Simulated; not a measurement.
Species: Cm+. Configuration: [Rn] 5f7 6d1 7s1 (not the ground configuration).

Method: scalar-relativistic Kohn-Sham, r2SCAN, spin-polarised, spherical densities, finite nucleus; open shells are filled with parallel spins first (spin-orbit coupling, left out, can overturn this in heavy ions); meta-GGA in the generalised Kohn-Sham scheme; Fermi nuclear charge, rms radius 5.8153 fm; computed with a radial shooting solver on a logarithmic mesh with Libxc functionals.

Energy parts (Ry):
total: -62406.0997
kinetic: 74682.0291
electron-nucleus: -159090.4822
Hartree: 23022.8236
exchange-correlation: -1020.4703

Orbitals (lengths in bohr, moments of r in powers of bohr; r(max) is where P^2 peaks; r(90%) holds 90 % of the orbital's charge):
orbital,occ.,eigenvalue (Ry),r(max),<1/r>,<r>,r(90%)
1s up,1,-9470.227,0.007508,132.6,0.01280,0.0238
1s down,1,-9470.227,0.007508,132.6,0.01280,0.0238
2s up,1,-1803.565,0.04517,31.31,0.05370,0.0841
2s down,1,-1803.563,0.04517,31.31,0.05370,0.0841
2p up,3,-1475.732,0.03908,25.51,0.05065,0.0830
2p down,3,-1475.730,0.03908,25.51,0.05065,0.0830
3s up,1,-463.3373,0.1282,11.51,0.1386,0.204
3s down,1,-463.2493,0.1282,11.51,0.1386,0.204
3p up,3,-372.9568,0.1320,9.888,0.1438,0.215
3p down,3,-372.8641,0.1320,9.889,0.1438,0.215
3d up,5,-299.2637,0.1083,9.115,0.1312,0.203
3d down,5,-299.1925,0.1082,9.116,0.1312,0.203
4s up,1,-122.1589,0.2848,5.030,0.2987,0.427
4s down,1,-122.1167,0.2849,5.027,0.2988,0.427
4p up,3,-92.58251,0.3062,4.383,0.3233,0.466
4p down,3,-92.55554,0.3063,4.381,0.3234,0.466
4d up,5,-64.40569,0.3089,3.955,0.3349,0.494
4d down,5,-64.37154,0.3090,3.954,0.3349,0.494
4f up,7,-35.26211,0.2667,3.612,0.3276,0.505
4f down,7,-35.18852,0.2669,3.611,0.3276,0.504
5s up,1,-28.34191,0.5874,2.283,0.6166,0.869
5s down,1,-28.09102,0.5856,2.297,0.6139,0.865
5p up,3,-19.09079,0.6539,1.961,0.6950,0.987
5p down,3,-18.74137,0.6513,1.975,0.6915,0.982
5d up,5,-9.67472,0.7325,1.644,0.8066,1.17
5d down,5,-9.24615,0.7291,1.655,0.8032,1.17
6s up,1,-4.78757,1.234,0.9871,1.344,1.91
6s down,1,-4.42764,1.244,0.9658,1.368,1.95
6p up,3,-2.52282,1.478,0.7761,1.670,2.41
6p down,3,-2.25684,1.496,0.7580,1.697,2.45
5f up,7,-1.10032,0.9159,1.103,1.208,1.93
7s up,1,-0.77922,3.102,0.3580,3.488,5.00
5f down,0,-0.67129,0.9149,1.080,1.252,2.03
6d up,1,-0.62332,2.157,0.4646,2.753,4.25

The highest occupied level is 6d up at -8.481 eV. The configuration is held as typed, so some empty levels lie below it. Spin moment in Bohr magnetons: 9. The density falls to 0.001 e/bohr^3 at r = 4.60 bohr. The spin density at the nucleus is 252.7 e/bohr^3 (1s 1.4, 2s -2.2, 3s -37.1, 4s 49.3, 5s -151.8, 6s 122.5, 7s 270.7). Summed over all electrons, <r^2> = 73.99 bohr^2, which gives a Langevin (diamagnetic) susceptibility term of -58.6 x 10^-6 cm^3/mol. The electron density at the nucleus is 9.647e+06 e/bohr^3 (large components only).

The calculation behind this took 0.27 s (wall time) on one thread (processor not recorded).
